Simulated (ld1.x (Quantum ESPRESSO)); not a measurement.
**niobium: excitation energies, all-electron against PAW**

ld1.x (Quantum ESPRESSO) 7.5 input, shortened:

```
&input
   title='Nb', zed=41., rel=2, dft='PBE', iswitch=3,
   config='[Kr] 4d4 5s0.75 5p0.25', rel_dist='average'
 /
 &inputp
   pseudotype=3, lpaw=.true., tm=.true., lloc=-2, rcloc=3.55,
   nlcc=.true., new_core_ps=.true., rcore=1.65,
   which_augfun='BESSEL', rmatch_augfun=1.35
 /
6
5S  1  0   0.75   0.00  2.50  3.25  0.0
5S  1  0   0.00   3.30  2.50  3.25  0.0
5P  2  1   0.25   0.00  3.60  3.85  0.0
5P  2  1   0.00   3.05  3.60  3.85  0.0
4D  3  2   4.00   0.00  1.70  2.15  0.0
4D  3  2   0.00   0.30  1.70  2.15  0.0
 &test
   configts(1)='4d4 5s0.75 5p0.25'
 /
```

Open shells are filled in proportion to 2j + 1 (rel_dist='average').

Energies are relative to the spin-unpolarised reference configuration 4d4 5s0.75 5p0.25; without spin polarisation the order of configurations can differ from experiment.

```json
{"valence configuration": "4d4 5s1 5p0", "charge": "0", "ΔE all-electron (eV)": "-0.721", "error AE − PS (meV)": "0.0"}
{"valence configuration": "4d4 5s0 5p0", "charge": "+1", "ΔE all-electron (eV)": "5.917", "error AE − PS (meV)": "-2.0"}
{"valence configuration": "4d3 5s0 5p0", "charge": "+2", "ΔE all-electron (eV)": "19.956", "error AE − PS (meV)": "-82"}
{"valence configuration": "4d3 5s1 5p0", "charge": "+1", "ΔE all-electron (eV)": "6.296", "error AE − PS (meV)": "-42"}
{"valence configuration": "4d2 5s0 5p0", "charge": "+3", "ΔE all-electron (eV)": "44.677", "error AE − PS (meV)": "-566"}
{"valence configuration": "4d4 5s0 5p1", "charge": "0", "ΔE all-electron (eV)": "2.228", "error AE − PS (meV)": "-0.2"}
{"valence configuration": "4d1 5s0 5p0", "charge": "+4", "ΔE all-electron (eV)": "81.578", "error AE − PS (meV)": "-1817"}
```

Levels in the configuration 4d1 5s0 5p0:

```
   level  all-electron (eV)  pseudo (eV)
4d j=3/2            -43.571      -45.328
4d j=5/2            -43.302      -45.043
```

The ghost test of this file was not conclusive.

The calculation behind this took 3.3 s of wall time on one thread (processor not recorded).
